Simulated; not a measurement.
Saddle point of CH$_{7}$BFN, singlet (CH₆BN ([BH2][NH][CH3]) + HF → CH₅N ([CH3][NH2]) + BH₂F ([BH2][F]) (still joined by a long B–N bond); bonds formed: B1–F7, N2–H6; bonds broken: H6–F7; bonds weakened to dative contacts: B1–N2), PBE0-D4/def2-TZVP structure:

| atom | x (Å) | y (Å) | z (Å) |
| --- | --- | --- | --- |
| B1 | -0.3537 | 1.2117 | -0.1698 |
| N2 | -0.0586 | -0.0867 | 0.5152 |
| C3 | -0.1018 | -1.3532 | -0.2038 |
| H4 | -0.8553 | 2.0682 | 0.4928 |
| H5 | -0.4854 | 1.1757 | -1.3558 |
| H6 | 1.1393 | 0.6269 | 0.4421 |
| F7 | 1.4365 | 1.5717 | 0.0221 |
| H8 | -0.4050 | -0.1666 | 1.4607 |
| H9 | 0.3629 | -1.2219 | -1.1810 |
| H10 | 0.4481 | -2.1257 | 0.3377 |
| H11 | -1.1271 | -1.7000 | -0.3602 |

Energies are electronic, without zero-point energy. Barriers and step energies count from the start structure reached by relaxing down the imaginary mode; all methods use the PBE0-D4 structures, on which another method's saddle can fall below an end. Computed with an electronic-structure code (basis: def2-TZVPP, with def2-QZVPP for the basis limit); correlated methods freeze the cores. B3LYP uses VWN-RPA correlation. Extrapolation: Hartree–Fock as exp(−7.88 √X), correlation as X^−2.97.

| method | barrier (kJ/mol) | step energy (kJ/mol) |
| --- | --- | --- |
| SPW92 | 29.4 | -93.6 |
| PBE-D4 | 53.9 | -75.4 |
| BLYP-D4 | 66.9 | -66.6 |
| r2SCAN-D4 | 57.6 | -84.6 |
| B97M-V | ? | -86.7 |
| PBE0-D4 | ? | -81.9 |
| B3LYP-D4 | 71.7 | -73.3 |
| r2SCAN0-D4 | 64.1 | -87.4 |
| BHLYP-D4 | 80.2 | -81.3 |
| CAM-B3LYP-D4 | 67.3 | -80.4 |
| wB97X-V | 64.7 | -83.7 |
| wB97M-V | 65.4 | -80.7 |
| B2PLYP | 71.8 | -75.6 |
| PBE-QIDH | ? | -85.8 |
| RPA on PBE | 69.2 | -80.2 |
| HF | 108.4 | -76.3 |
| MP2 | 68.2 | -79.5 |
| CCSD | 77.7 | -81.4 |
| CCSD(T) | 71.7 | -80.7 |

Task: Fill in the withheld barriers. (An estimate is asked for; the value comes from the calculation.)

Result: By the calculation: PBE-QIDH 66.3; B97M-V 71.6; PBE0-D4 62.2 kJ/mol. Each is the energy of the saddle less that of the start structure, by the same method.

For comparison, the barrier by CCSD(T) at an estimated basis limit (MP2 extrapolated from triple and quadruple zeta, plus CCSD(T) − MP2 in triple zeta) is 74.3 kJ/mol.

The T1 diagnostic stays at or below 0.012.

Steps of this kind, hydrogen fluoride cutting a network bond, underlie vapour etching and the fluorination step of atomic layer etching.

Labels in which every atom is bracketed show which atoms are joined, not bond orders.

For scale, one of the runs: CCSD(T)/def2-TZVPP, 222 basis functions, launched by `dft run in.yaml --threads 4 --pin off --events-out ev --progress --plain --max-ram 9574MiB`. Time: 90 s of wall clock on 4 CPU threads of an Intel Xeon; the host was shared. Peak host memory: 3.8 GiB.
